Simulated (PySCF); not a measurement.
Species: C₃H₆F₂O₂Si.
Numbering: `[O:1]=[C:2]([CH2:3][CH:4]([F:5])[F:6])[O:7][SiH3:8]` (hydrogens: H9, H10 on C3; H11 on C4; H12, H13, H14 on Si8)

The same species was optimised twice, with GFN2-xTB and with PBE0-D3(BJ)/def2-SVP (PySCF), and the same property calculations (PySCF, gas phase) were run on both structures.

```csv
coordinate,GFN2-xTB,PBE0-D3(BJ)/def2-SVP,change
O7–Si8 (Å),1.676,1.726,+0.050
C2–O7 (Å),1.314,1.330,+0.016
C2–C3 (Å),1.519,1.504,-0.015
C3–C4 (Å),1.521,1.508,-0.013
O1=C2 (Å),1.201,1.207,+0.006
C4–F6 (Å),1.355,1.352,-0.003
C4–F5 (Å),1.353,1.351,-0.002
C2–O7–Si8 (°),122.5,116.8,-5.7
F5–C4–F6 (°),106.0,107.9,+1.9
C2–C3–C4 (°),110.8,112.2,+1.4
O1–C2–O7 (°),123.5,122.3,-1.2
C3–C4–F6 (°),110.7,109.6,-1.1
C3–C4–F5 (°),110.6,109.5,-1.1
C3–C2–O7 (°),112.7,113.3,+0.6
O1–C2–C3 (°),123.8,124.3,+0.5
O1–C2–C3–C4 (°),-28,-26,+2
C2–C3–C4–F5 (°),-80,-72,+8
O1–C2–O7–Si8 (°),1,0,-1
```

Rotational constants: A = 5027, B = 696.0, C = 686.4 MHz (GFN2-xTB) against A = 5114, B = 708.5, C = 687.2 MHz (PBE0-D3(BJ)/def2-SVP). Point groups within 0.08 Å: C1 and C1.

On the GFN2-xTB structure: isotropic polarisability (au) 68.9 [CAM-B3LYP/def2-SVPD]; HOMO (eV) -10.23 [CAM-B3LYP/def2-SVPD]; LUMO (eV) 0.59 [CAM-B3LYP/def2-SVPD]; dipole (D) 3.08 [CAM-B3LYP/def2-SVPD]; HOMO (eV) -8.64 [PBE0/pcSseg-1]; LUMO (eV) -0.34 [PBE0/pcSseg-1]; dipole (D) 2.97 [PBE0/pcSseg-1]; GIAO shielding of O1 (ppm) -110.7 [PBE0/pcSseg-1]; GIAO shielding of C2 (ppm) 11.7 [PBE0/pcSseg-1]; GIAO shielding of C3 (ppm) 142.1 [PBE0/pcSseg-1]; GIAO shielding of C4 (ppm) 64.7 [PBE0/pcSseg-1]; GIAO shielding of F5/F6 (mean) (ppm) 309.0 [PBE0/pcSseg-1]; GIAO shielding of O7 (ppm) 142.9 [PBE0/pcSseg-1]; GIAO shielding of Si8 (ppm) 386.4 [PBE0/pcSseg-1].

**Question.** What do these properties become on the PBE0-D3(BJ)/def2-SVP structure?

**Answer.** 
```csv
property,level,on GFN2-xTB,on PBE0-D3(BJ)/def2-SVP,change
isotropic polarisability (au),CAM-B3LYP/def2-SVPD,68.9,70.1,+1.2
HOMO (eV),CAM-B3LYP/def2-SVPD,-10.23,-10.28,-0.05
LUMO (eV),CAM-B3LYP/def2-SVPD,0.59,0.57,-0.02
dipole (D),CAM-B3LYP/def2-SVPD,3.08,2.64,-0.44
"energy, GFN2-xTB geometry as zero (kcal/mol)",CAM-B3LYP/def2-SVPD,0.0,-2.4,-2.4
HOMO (eV),PBE0/pcSseg-1,-8.64,-8.71,-0.07
LUMO (eV),PBE0/pcSseg-1,-0.34,-0.43,-0.09
dipole (D),PBE0/pcSseg-1,2.97,2.51,-0.46
"energy, GFN2-xTB geometry as zero (kcal/mol)",PBE0/pcSseg-1,0.0,-2.7,-2.7
GIAO shielding of O1 (ppm),PBE0/pcSseg-1,-110.7,-118.7,-8.0
GIAO shielding of C2 (ppm),PBE0/pcSseg-1,11.7,8.2,-3.5
GIAO shielding of C3 (ppm),PBE0/pcSseg-1,142.1,143.1,+1.0
GIAO shielding of C4 (ppm),PBE0/pcSseg-1,64.7,67.0,+2.3
GIAO shielding of F5/F6 (mean) (ppm),PBE0/pcSseg-1,309.0,312.3,+3.3
GIAO shielding of O7 (ppm),PBE0/pcSseg-1,142.9,127.3,-15.6
GIAO shielding of Si8 (ppm),PBE0/pcSseg-1,386.4,383.0,-3.4
```

The heavy atoms differ by 0.078 Å rms after alignment. Among bonds between heavy atoms O7–Si8 changes most (+0.050 Å). Changes are differences of the printed values. Neither structure is proved a minimum here.

Conformer computed: `[O:1]=[C:2]([CH2:3][CH:4]([F:5])[F:6])[O:7][SiH3:8]`: O1–C2–C3–C4 -26°, C2–C3–C4–F5 -72°, O1–C2–O7–Si8 0°.

Wall time of the runs with 14 atoms in the input: PBE0/pcSseg-1 NMR shielding (2 runs), 61 to 69 s each; PBE0-D3(BJ)/def2-SVP geometry optimisation, 2.8 min; TDDFT CAM-B3LYP/def2-SVPD (2 runs), 62 s to 11 min each. They ran on one thread of Intel Xeon Platinum 8259CL or Intel Xeon at 2.5 GHz. This isn't a like-for-like benchmark. The hosts were shared, so the times are rough.
